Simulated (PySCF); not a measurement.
Point-charge models of ZnMe2(SMe2)2, `C[S](C)->[Zn]([CH3])([CH3])<-[S](C)C` against its computed dipole.

Coordinates (PBE0-D3(BJ)/def2-SVP, Å) and charges (e) from the PBE0/pcSseg-1 (pcSseg-2 on Zn) density (PySCF):

| atom | x | y | z | Mulliken | IAO | Hirshfeld | ESP-fitted |
| --- | --- | --- | --- | --- | --- | --- | --- |
| Zn1 | 0.831 | -0.090 | 0.562 | +0.5457 | +1.2154 | +0.3024 | +0.6828 |
| C2 | 0.169 | -0.279 | 2.427 | -0.6578 | -0.9978 | -0.3016 | -0.9342 |
| H3 | -0.871 | -0.647 | 2.478 | +0.0983 | +0.1156 | -0.0019 | +0.1793 |
| H4 | 0.200 | 0.674 | 2.987 | +0.0948 | +0.1140 | +0.0012 | +0.1632 |
| H5 | 0.785 | -0.987 | 3.008 | +0.1054 | +0.1247 | +0.0040 | +0.1626 |
| C6 | 2.301 | 0.023 | -0.772 | -0.6593 | -0.9978 | -0.3014 | -0.9410 |
| H7 | 2.016 | 0.586 | -1.678 | +0.0976 | +0.1155 | -0.0018 | +0.1820 |
| H8 | 2.651 | -0.970 | -1.111 | +0.0950 | +0.1134 | +0.0014 | +0.1689 |
| H9 | 3.190 | 0.525 | -0.353 | +0.1060 | +0.1250 | +0.0041 | +0.1626 |
| S10 | -0.815 | 1.817 | -0.377 | -0.1258 | +0.0815 | +0.0809 | -0.0389 |
| C11 | 0.098 | 3.148 | 0.423 | -0.3792 | -0.5026 | -0.1126 | -0.6645 |
| C12 | -2.229 | 1.663 | 0.728 | -0.3715 | -0.5003 | -0.1154 | -0.2956 |
| H13 | 0.330 | 2.884 | 1.466 | +0.1594 | +0.1547 | +0.0487 | +0.2228 |
| H14 | -0.462 | 4.094 | 0.387 | +0.1542 | +0.1520 | +0.0471 | +0.2242 |
| H15 | 1.039 | 3.264 | -0.132 | +0.1692 | +0.1718 | +0.0571 | +0.2491 |
| H16 | -1.895 | 1.459 | 1.754 | +0.1659 | +0.1605 | +0.0490 | +0.1400 |
| H17 | -2.856 | 2.566 | 0.694 | +0.1502 | +0.1494 | +0.0454 | +0.1424 |
| H18 | -2.813 | 0.803 | 0.372 | +0.1650 | +0.1691 | +0.0485 | +0.1096 |
| S19 | -0.914 | -1.673 | -0.740 | -0.1247 | +0.0814 | +0.0796 | -0.0529 |
| C20 | 0.018 | -3.173 | -0.382 | -0.3799 | -0.5026 | -0.1126 | -0.6293 |
| C21 | -0.448 | -1.388 | -2.456 | -0.3722 | -0.5001 | -0.1158 | -0.2695 |
| H22 | 1.091 | -3.012 | -0.564 | +0.1598 | +0.1547 | +0.0484 | +0.2110 |
| H23 | -0.346 | -4.020 | -0.981 | +0.1539 | +0.1519 | +0.0471 | +0.2164 |
| H24 | -0.134 | -3.393 | 0.684 | +0.1688 | +0.1716 | +0.0571 | +0.2405 |
| H25 | 0.643 | -1.298 | -2.548 | +0.1658 | +0.1605 | +0.0485 | +0.1267 |
| H26 | -0.829 | -2.189 | -3.106 | +0.1500 | +0.1493 | +0.0454 | +0.1359 |
| H27 | -0.904 | -0.433 | -2.751 | +0.1654 | +0.1690 | +0.0476 | +0.1057 |

Q: Form Σ q r in debye for every column and set it beside the full dipole.

A: The full density gives (-1.84, 0.22, -1.24) D, 2.24 D in size; dipole vectors point from the negative to the positive end.

| scheme | μx | μy | μz | size (D) | share of the full size (%) | angle to the full dipole (°) |
| --- | --- | --- | --- | --- | --- | --- |
| Mulliken | -1.55 | 0.20 | -1.04 | 1.88 | 84 | 0 |
| IAO | -2.35 | 0.24 | -1.55 | 2.82 | 126 | 1 |
| Hirshfeld | -3.09 | 0.33 | -2.04 | 3.72 | 166 | 1 |
| ESP-fitted | -1.87 | 0.22 | -1.27 | 2.27 | 102 | 0 |

Q: Which set comes closest?

A: Length of the difference vector: ESP-fitted 0.04 D, Mulliken 0.36 D, IAO 0.59 D, Hirshfeld 1.48 D. Closest: ESP-fitted. ESP charges are fitted to the potential around the molecule, whose slowest-falling term is the dipole's. 

Q: What is left for the Hirshfeld atoms' own dipoles?

A: The shares of the density sum to the whole, so what Σ q r misses lies in dipoles about the nuclei. The atomic dipoles sum to (-1.84, 0.22, -1.24) − (-3.09, 0.33, -2.04) = (1.25, -0.11, 0.80) D, 1.48 D in size.

Q: With the origin at the mean of the coordinates, (-0.006, -0.002, 0.001) Å, which are the largest single terms, by size, of the ESP-fitted dipole along the direction of the full one?

A: C2 +6.83, C6 +6.64, Zn1 -3.32, C12 -2.27, C21 -2.06 D; all 27 atoms together +2.27 D. The single terms depend on the origin, their sum doesn't.

Q: Give the size of the full dipole in other units.

A: 2.24 D = 0.880 au = 0.466 e·Å = 7.46 × 10⁻³⁰ C·m.

Geometry: PBE0-D3(BJ)/def2-SVP; no solvent, vibrations or thermal averaging.

The run behind these numbers computed NMR shieldings as well. Time: 98 s wall, 3.7 min CPU (with the writing of density and orbital grids); peak memory 2.5 GiB. Hardware: 2 threads of an Intel Xeon Platinum 8375C at 2.90 GHz (shared host).
